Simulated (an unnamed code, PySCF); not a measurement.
Potential energy curve for OBe, triplet (an excited spin state: the ground state is a singlet).

- UKS-LDA (SVWN5)/6-31G* = unrestricted LDA (SVWN5)/6-31G*, spherical d in PySCF
- ROMP2 = MP2 on ROHF/cc-pVDZ, frozen core (unnamed code)
- ROCCSDT(Q) = CCSDT(Q)/B on ROHF/cc-pVDZ, frozen core (unnamed code)

Total energies in hartree (comparable only within one method and basis):

```json
[
 {"R / Å": "1.16", "UKS-LDA (SVWN5)/6-31G*": "-89.00876", "ROMP2": "-89.51487", "ROCCSDT(Q)": "-89.53181"},
 {"R / Å": "1.25", "UKS-LDA (SVWN5)/6-31G*": "-89.05999", "ROMP2": "-89.57184", "ROCCSDT(Q)": "-89.58896"},
 {"R / Å": "1.34", "UKS-LDA (SVWN5)/6-31G*": "-89.08544", "ROMP2": "-89.60193", "ROCCSDT(Q)": "-89.61932"},
 {"R / Å": "1.41", "UKS-LDA (SVWN5)/6-31G*": "-89.09377", "ROMP2": "-89.61313", "ROCCSDT(Q)": "-89.63079"},
 {"R / Å": "1.48", "UKS-LDA (SVWN5)/6-31G*": "-89.09546", "ROMP2": "-89.61706", "ROCCSDT(Q)": "-89.63505"},
 {"R / Å": "1.54", "UKS-LDA (SVWN5)/6-31G*": "-89.09322", "ROMP2": "-89.61626", "ROCCSDT(Q)": "-89.63459"},
 {"R / Å": "1.60", "UKS-LDA (SVWN5)/6-31G*": "-89.08860", "ROMP2": "-89.61269", "ROCCSDT(Q)": "-89.63140"},
 {"R / Å": "1.62", "UKS-LDA (SVWN5)/6-31G*": "-89.08666", "ROMP2": "-89.61102", "ROCCSDT(Q)": "-89.62986"},
 {"R / Å": "1.68", "UKS-LDA (SVWN5)/6-31G*": "-89.07996", "ROMP2": "-89.60486", "ROCCSDT(Q)": "-89.62417"},
 {"R / Å": "1.76", "UKS-LDA (SVWN5)/6-31G*": "-89.06958", "ROMP2": "-89.59470", "ROCCSDT(Q)": "-89.61475"},
 {"R / Å": "1.84", "UKS-LDA (SVWN5)/6-31G*": "-89.05831", "ROMP2": "-89.58316", "ROCCSDT(Q)": "-89.60409"},
 {"R / Å": "1.93", "UKS-LDA (SVWN5)/6-31G*": "-89.04531", "ROMP2": "-89.56935", "ROCCSDT(Q)": "-89.59154"},
 {"R / Å": "2.03", "UKS-LDA (SVWN5)/6-31G*": "-89.03112", "ROMP2": "-89.55378", "ROCCSDT(Q)": "-89.57780"},
 {"R / Å": "2.20", "UKS-LDA (SVWN5)/6-31G*": "-89.00894", "ROMP2": "-89.52843", "ROCCSDT(Q)": "-89.55704"},
 {"R / Å": "2.37", "UKS-LDA (SVWN5)/6-31G*": "-88.99020", "ROMP2": "—", "ROCCSDT(Q)": "-89.54192"},
 {"R / Å": "2.57", "UKS-LDA (SVWN5)/6-31G*": "-88.97300", "ROMP2": "—", "ROCCSDT(Q)": "-89.53224"},
 {"R / Å": "2.86", "UKS-LDA (SVWN5)/6-31G*": "-88.95607", "ROMP2": "—", "ROCCSDT(Q)": "-89.52804"},
 {"R / Å": "3.17", "UKS-LDA (SVWN5)/6-31G*": "-88.94517", "ROMP2": "—", "ROCCSDT(Q)": "-89.52741"}
]
```

Dashes: no converged value, or the column stops at the first point that the program doubted or that broke a chosen test of continuity, which isn't proof of a fault.

The scan ran from 1.16 to 5.49 Å; beyond the distances shown full CI changes its symmetry label. The T1 diagnostic of CCSD on the restricted reference of ROMP2, ROCCSDT(Q) exceeds 0.045 at 2.03 to 2.57 Å.
